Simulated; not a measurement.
The numbers below are computed, except where a source is named.
Species: a nucleus of charge 112.5 with 112 electrons. Configuration: [Rn] 5f14 6d10 7s2. Code: a radial shooting solver on a logarithmic mesh with Libxc functionals. Model: scalar-relativistic Kohn-Sham, BLYP, spin-polarised, spherical densities, finite nucleus; Fermi nuclear charge, rms radius 6.07 fm (estimated from 0.836 A^(1/3) + 0.57 fm).

Unscreened Slater integrals over Kohn-Sham orbitals (eV). They are taken over the spin-up orbitals.

F0(6d,6d): 14.622
F2(6d,6d): 7.6876
F4(6d,6d): 5.1241
F0(6d,7s): 11.797
G2(6d,7s): 4.1192
F0(6d,6p): 16.960
F2(6d,6p): 8.2234
G1(6d,6p): 9.1685
G3(6d,6p): 5.7724
F0(6d,5f): 18.479
F2(6d,5f): 5.3918
F4(6d,5f): 2.6590
G1(6d,5f): 1.7319
G3(6d,5f): 1.5880
G5(6d,5f): 1.2920
F0(7s,7s): 10.408
F0(7s,6p): 12.731
G1(7s,6p): 1.4234
F0(7s,5f): 13.352
G3(7s,5f): 0.53305
F0(6p,6p): 21.266
F2(6p,6p): 11.651
F0(6p,5f): 24.974
F2(6p,5f): 10.068
G2(6p,5f): 4.7034
G4(6p,5f): 3.7876
F0(5f,5f): 35.056
F2(5f,5f): 17.914
F4(5f,5f): 11.976
F6(5f,5f): 8.9154

The run behind this took 0.35 s on one thread (processor not recorded).
